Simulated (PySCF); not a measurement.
Spectra and structures to be paired. The calculation used PySCF, TDDFT B3LYP/def2-SVPD, vertical, gas phase, core orbitals frozen in the response. Geometries: PBE0-D3(BJ)/def2-SVP; one conformer of each isolated species. Triplets are in the Tamm–Dancoff approximation. Relativistic effects are left out although some hold elements past zinc. Ions are computed without counter-ions or solvent.

A. `C=[C](C)[AlH2-][AsH3+]`
B. `CC(C)(C)[N+](=O)[O-]`
C. `O=C([O-])/C=C/C(F)=C(F)F`
D. `O=C(O)CCCl`
E. `NC(=O)[SiH2]O`

Lowest singlet levels (six at most, fewer where fewer were computed) with oscillator strengths:

1. 411 nm (f 0.000); 390 nm (f 0.000); 328 nm (f 0.008); 288 nm (f 0.000); 278 nm (f 0.003); 262 nm (f 0.000)
2. 248 nm (f 0.003); 203 nm (f 0.010); 187 nm (f 0.059); 183 nm (f 0.020); 183 nm (f 0.002); 175 nm (f 0.012); T1 4.37 eV
3. 211 nm (f 0.000); 176 nm (f 0.002); 174 nm (f 0.001); 172 nm (f 0.050); 170 nm (f 0.001); 169 nm (f 0.024)
4. 287 nm (f 0.000); 270 nm (f 0.000); 180 nm (f 0.012); 180 nm (f 0.041); 173 nm (f 0.095); 163 nm (f 0.002)
5. 229 nm (f 0.002); 225 nm (f 0.018); 218 nm (f 0.025); 216 nm (f 0.029); 213 nm (f 0.104); 209 nm (f 0.004)

Question: Which spectrum belongs to which structure?

Answer: 1 = C, 2 = E, 3 = D, 4 = B, 5 = A.
- A: S1 at 5.42 eV, HOMO-1→LUMO (72%), HOMO→LUMO (10%); Löwdin shares by element: HOMO carbon 78% (atoms not listed hold the other 22%); LUMO arsenic 22%, hydrogen 17% or more, aluminium 16%, carbon 13% or more (atoms not listed hold the other 32%); HOMO -6.89 and LUMO -0.75 eV.
- B: S1 at 4.31 eV, HOMO→LUMO (99%); Löwdin shares by element: HOMO oxygen 87%, nitrogen 4%; LUMO oxygen 56%, nitrogen 38%; HOMO -8.33 and LUMO -2.06 eV; point group Cs, 2 of its 6 listed states under f = 0.0005.
- C: S1 at 3.01 eV, HOMO→LUMO (99%); Löwdin shares by element: HOMO oxygen 88%, carbon 6% or more; LUMO carbon 72% or more (atoms not listed hold the other 28%); HOMO -1.85 and LUMO 2.14 eV.
- D: S1 at 5.88 eV, HOMO→LUMO (75%), HOMO-2→LUMO (24%); Löwdin shares by element: HOMO oxygen 48%, chlorine 32%, carbon 8% or more; LUMO carbon 48% or more, oxygen 42%; HOMO -8.25 and LUMO -0.61 eV.
- E: S1 at 4.99 eV, HOMO→LUMO (98%); S1 has the pattern of n→π* at C=O; HOMO -7.38 and LUMO -0.79 eV; point group Cs.

Timing: 5 timed runs behind this (TDDFT B3LYP/def2-SVPD; inputs of 10 to 16 atoms) needed 32 to 50 s of wall time each (median 34 s), on one thread of various Arm Neoverse and Intel Xeon processors (where recorded). Some hosts were shared, so the times are rough.
